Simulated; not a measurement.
(Cl2Al-mu-NHMe)2 (C2H8Al2Cl4N2). The state is a triplet with charge 0. Geometry PBE-D4/def2-SVP, that of the neutral singlet; atoms count from 1.

| atom | x (Å) | y (Å) | z (Å) |
| --- | --- | --- | --- |
| Al1 | 0.925 | -0.881 | -0.693 |
| Cl2 | 1.011 | -2.926 | -1.274 |
| Cl3 | 2.526 | 0.441 | -1.140 |
| N4 | -0.796 | -0.103 | -1.212 |
| C5 | -0.824 | 1.071 | -2.125 |
| Al6 | -1.283 | 0.127 | 0.671 |
| Cl7 | -2.931 | -1.126 | 1.162 |
| Cl8 | -1.284 | 2.180 | 1.215 |
| N9 | 0.399 | -0.736 | 1.189 |
| C10 | 1.304 | -0.057 | 2.152 |
| H11 | -1.385 | -0.850 | -1.614 |
| H12 | -0.424 | 0.811 | -3.125 |
| H13 | -1.854 | 1.462 | -2.243 |
| H14 | -0.197 | 1.880 | -1.705 |
| H15 | 0.186 | -1.682 | 1.543 |
| H16 | 1.539 | 0.960 | 1.785 |
| H17 | 0.829 | 0.040 | 3.149 |
| H18 | 2.258 | -0.610 | 2.264 |

At PBE0-D4/def2-TZVP a singlet of charge 0 lies 7.09 eV below the triplet at the same geometry.

Question: Estimate the Mulliken populations from the PBE0/def2-TZVP orbitals of the program.

Answer: 
```tsv
atom	charge (e)	spin (α − β)
Al1	0.21	0.32
Cl2	-0.17	0.12
Cl3	-0.24	0.06
N4	0.12	0.38
C5	-0.19	-0.12
Al6	0.21	0.32
Cl7	-0.17	0.12
Cl8	-0.24	0.06
N9	-0.26	0.02
C10	-0.31	-0.02
H11	-0.01	0.32
H12	0.12	0.15
H13	0.12	0.15
H14	0.14	0.04
H15	0.22	0.04
H16	0.15	0.02
H17	0.14	0.01
H18	0.14	0.01
```
Mulliken values and Mayer orders depend strongly on the basis.

Question: Where does the spin sit?

Answer: Summed by element: Al 0.64, Cl 0.37, N 0.40, C -0.14, H 0.73, of 2 unpaired in all. Largest on single atoms: N4 0.38, Al1 0.32, Al6 0.32.

Question: And the Mayer bond orders between bonded heavy atoms (over 0.3)?

Answer: Al1–Cl2 1.12 (2.13 Å); Al1–Cl3 1.10 (2.12 Å); Al1–N4 0.45 (1.96 Å); Al1–N9 0.75 (1.96 Å); N4–C5 1.08 (1.49 Å); N4–Al6 0.45 (1.96 Å); Al6–Cl7 1.12 (2.13 Å); Al6–Cl8 1.10 (2.12 Å); Al6–N9 0.75 (1.96 Å); N9–C10 0.96 (1.49 Å).
